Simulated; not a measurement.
Reactions of `B[CH2][AlH][OH]`.

Isolated molecules relaxed with PBE0-D4/def2-TZVP; ΔE leaves out vibrations. CCSD(T)/CBS adds triple-zeta CCSD(T) − MP2 to the extrapolated MP2 energy (def2 sets, frozen cores). This one scheme is used for every species. Functionals use def2-TZVPP. B3LYP here is the variant with VWN-RPA as its local correlation; programs differ in this. For Br, Ge, Se outer-core shells are correlated without core-valence functions, which leaves a few kJ/mol of doubt a bond. Scalar relativity is left out up to krypton. One conformer a species, not always the lowest. Close contacts that the SMILES don't draw, and that count in the energies: Br···B 2.32 Å in `BCBr`; Se···Al 2.72 Å in `[OH][AlH][CH2][SeH]`.

| reaction | CCSD(T)/CBS(def2) (kcal/mol) |
| --- | --- |
| `B[CH2][AlH][OH]` + `[F][Zn][Br]` → `[OH][AlH][Zn][F]` + `BCBr` | 41.4 |
| `B[CH2][AlH][OH]` + `N[SiH3]` → `[OH][AlH][NH][SiH3]` + `BC` | ? |
| `B[CH2][AlH][OH]` + `C[SiH2]Cl` → `BCC[SiH2]Cl` + `[OH][AlH2]` | ? |
| `B[CH2][AlH][OH]` + `C[NH][ZnH]` → `B[N](C)[ZnH]` + `[CH3][AlH][OH]` | -29.4 |
| `B[CH2][AlH][OH]` + `[CH3][GeH3]` → `[BH2][GeH2][CH3]` + `[CH3][AlH][OH]` | 13.0 |
| `B[CH2][AlH][OH]` + `O1[SiH2]P1` → `B[SiH]1OP1` + `[CH3][AlH][OH]` | 10.5 |
| `B[CH2][AlH][OH]` + CH₃NH₂ → `BCCN` + `[OH][AlH2]` | ? |
| `B[CH2][AlH][OH]` + `C[SiH](F)P` → `BP[SiH](C)F` + `[CH3][AlH][OH]` | -1.3 |
| `B[CH2][AlH][OH]` + `C[SeH]` → `[OH][AlH][CH2][SeH]` + `BC` | 5.5 |
| `B[CH2][AlH][OH]` + `CB(N)N` → `BNB(C)N` + `[CH3][AlH][OH]` | -22.1 |

Problem. Fill in the missing values. (Estimate.)

Solution. The program gave: `B[CH2][AlH][OH]` + `N[SiH3]` → `[OH][AlH][NH][SiH3]` + `BC`: -15.7 kcal/mol; `B[CH2][AlH][OH]` + `C[SiH2]Cl` → `BCC[SiH2]Cl` + `[OH][AlH2]`: +23.7 kcal/mol; `B[CH2][AlH][OH]` + CH₃NH₂ → `BCCN` + `[OH][AlH2]`: +19.6 kcal/mol.

Largest T1 diagnostic: 0.021, for `B[SiH]1OP1`.

Wall-clock times of runs on species here (3 to 13 atoms): PBE0-D4/def2-TZVPP single point (25 runs), 0.6 to 4.6 s each on 2 to 4 threads; PBE0-D4/def2-TZVP relaxation (25 runs), 2.9 s to 2.5 min each on 2 to 4 threads; CCSD(T)/def2-TZVPP single point (21 runs), 2.9 s to 7.2 min each on 2 to 4 threads, plus one NVIDIA H100 GPU for one of the runs; PBE0-D4/def2-TZVP vibrational analysis (24 runs), 15 s to 8.7 min each on 2 to 4 threads. They ran on various AMD EPYC, Arm Neoverse and Intel Xeon processors (where recorded). Some hosts and some GPUs were shared with other jobs. The program was a development build.
